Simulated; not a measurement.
Eight cases of atomisation energy with Al to Br (electronic energies, kcal/mol), geometries: B3LYP-D3(BJ)/def2-TZVP. Functionals by the program in def2-TZVPD; columns hold the difference against the high level (AFQMC by cisd_afqmc): A = CCSD(T)/CBS(cc-pV(Q+d)Z,cc-pV(5+d)Z) + [CCSDT(Q) - CCSD(T)]/cc-pV(D+d)Z + core + X2C; B = CCSD(T)/CBS(cc-pV(T+d)Z,cc-pV(Q+d)Z) + [CCSDT(Q) - CCSD(T)]/cc-pV(D+d)Z + core + X2C; C = CCSD(T)/CBS(cc-pVQZ,cc-pV5Z) + [CCSDT(Q) - CCSD(T)]/cc-pVTZ; D = CCSD(T)/CBS(cc-pVTZ,cc-pVQZ) + [CCSDT(Q) - CCSD(T)]/cc-pVDZ; E = CCSD(T)/CBS(def2-TZVPP,def2-QZVPP) + [CCSDT(Q) - CCSD(T)]/def2-SVP. The cases were drawn at random from those of this class that have a high level and all functionals, leaving out states under which another spin lies or may lie. Left out are anions, K, Ca, elements past Kr, ionisation of Li, Na and Mg, pi-pi* triplets of linear molecules and other triplets made from a closed-shell parent. Runs that doubt their state, and full CI more than 15 mEh from coupled cluster, are set aside; a case stays where another high level and all functionals remain. AFQMC serves as high level only in triple zeta or larger, with a steady walk, a bar under 0.8 kcal/mol and agreement with other high levels or trials where they ran; where none ran, an unstable determinant or (outside 3d species) a high T1 diagnostic also bars it, so strongly correlated cases are thinned. No case was kept or dropped by the size of a functional's miss. Each difference is the functional minus the high level; affinities count positive where energy is released, gaps as the second state minus the first. Radicals and triplets start from unrestricted determinants; spin-orbit coupling is neglected. Correlated methods leave the cores frozen (noble-gas shells, and filled d and f shells in the p block). Rows without X2C or -DK are non-relativistic. CBS(X,Y): correlation extrapolated as X^-3, Hartree-Fock from the larger set (Q,5: extrapolated as (X+1)exp(-9√X)). A bracket is a step between two methods taken in the basis named. Functionals run without relativity, which enters their misses. 'core' is core correlation in cc-pwCVTZ (1s frozen past Ne), 'X2C' scalar relativity in cc-pVTZ-DK, both at CCSD(T). Where a partner has so few electrons that a lower coupled-cluster level is exact, that level stands in. Spin-orbit terms, left out, reach several kcal/mol for Br and I, and more for heavier atoms. The UHF reference of C2H5Ge (C=[CH][GeH2], doublet) is spin-contaminated (<S^2> up to 0.14 over the pure value in the sets run).

| case | level | value | PBE | r2SCAN | wB97M-V |
|---|---|---|---|---|---|
| C2H5Ge (SMILES C=[CH][GeH2], doublet) | D | 652.7 | 9.1 | 4.7 | -0.3 |
| C2H6Mg (SMILES [CH3][Mg][CH3]) | E | 708.0 | 3.6 | 2.0 | -2.2 |
| CH5GeO (SMILES [OH][GeH][CH3], doublet) | D | 634.0 | 3.7 | 0.6 | -3.4 |
| H4SiO2 (dihydroxysilane, SMILES [SiH2](O)O) | B | 610.2 | -7.7 | -8.1 | -5.0 |
| H3SiNO (SMILES O[Si]N) | A | 519.1 | 4.5 | -8.5 | 1.1 |
| GaOBrH2 (SMILES [Br][GaH][OH]) | C | 348.4 | -4.2 | -1.9 | -7.5 |
| BP2H4 (SMILES P[B]P, doublet) | B | 448.5 | 10.6 | 9.5 | 7.0 |
| CH4GeO (SMILES [OH][Ge][CH3]) | D | 586.9 | 7.0 | -1.4 | -1.4 |

Over these rows, PBE: mean +3.3, mean absolute 6.3, median absolute 5.8, largest +10.6; r2SCAN: mean -0.4, mean absolute 4.6, median absolute 3.3, largest +9.5; wB97M-V: mean -1.5, mean absolute 3.5, median absolute 2.8, largest -7.5 kcal/mol. PBE lies above in 6 and below in 2 of the eight.
